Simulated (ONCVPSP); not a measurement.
Cutoff test, Np, ONCV

```
Element                 : Np (Z = 93)
Generator               : ONCVPSP 4.0.1
Type                    : optimised norm-conserving Vanderbilt (ONCV)
Functional              : LDA (Perdew-Zunger)
Relativity              : scalar-relativistic
Frozen core             : [Xe] 4f14 5d10
Valence charge          : 15
Reference configuration : 5f4 6s2 6p6 6d1 7s2
Partial waves           : 6s+7s: rc 2.20 bohr, ncon 4, nbas 7, qcut 6.5 1/bohr, 2 projectors; 6p: rc 2.30 bohr, ncon 4, nbas 7, qcut 5.3 1/bohr, 3 projectors, debl 3.7 Ha; 6d: rc 4.00 bohr, ncon 3, nbas 8, qcut 3.6 1/bohr, 2 projectors, debl 0.9 Ha; 5f: rc 1.30 bohr, ncon 4, nbas 7, qcut 9.4 1/bohr, 1 projector
Local potential         : polynomial inside 0.95 bohr (lpopt 5, dvloc0 0 Ha)
Core correction         : Teter function, fcfact 3.5, rcfact 1.55
```

**Question.** For each optimised wave give the share of its norm inside rc, the residual kinetic energy above qcut (Ha) and the cutoffs (Ha) for errors of 10, 1, 0.1 and 0.01 mHa per electron.

**Answer.**

| wave | norm inside rc | residual KE | 10 mHa | 1 mHa | 0.1 mHa | 0.01 mHa |
| --- | --- | --- | --- | --- | --- | --- |
| 6s | 0.941 | 2.1e-07 | 10.2 | 13.2 | 15.7 | 17.7 |
| 7s | 0.065 | 1.2e-07 | 8.4 | 12.2 | 15.3 | 17.5 |
| 6p | 0.824 | 2.0e-05 | 6.3 | 10.3 | 12.7 | 19.0 |
| p projector 2 | 0.131 | 4.8e-04 | 9.2 | 13.0 | 28.6 | 38.0 |
| p projector 3 | 0.104 | 7.8e-03 | 13.8 | 19.5 | 40.2 | 45.9 |
| 6d | 0.762 | 3.4e-07 | 3.1 | 4.1 | 4.9 | 5.5 |
| d projector 2 | 0.330 | 3.9e-06 | 3.8 | 4.8 | 5.5 | 6.5 |
| 5f | 0.530 | 3.2e-03 | 39.6 | 67.9 | 115.9 | 151.9 |

The occupied waves need 68 Ha and 116 Ha for 1 and 0.1 mHa. Note: ghosts flagged at negative energy: s at -524.3 eV, p at -38.4 eV, d at -118.1 eV; GHOST(+) flagged for s at 138.1 eV. A true bound ghost makes a file unfit for plane-wave use. 1 of 4 tests not solved or not reliable.

The ONCVPSP run behind this needed 4 s of wall time on one thread (processor not recorded).
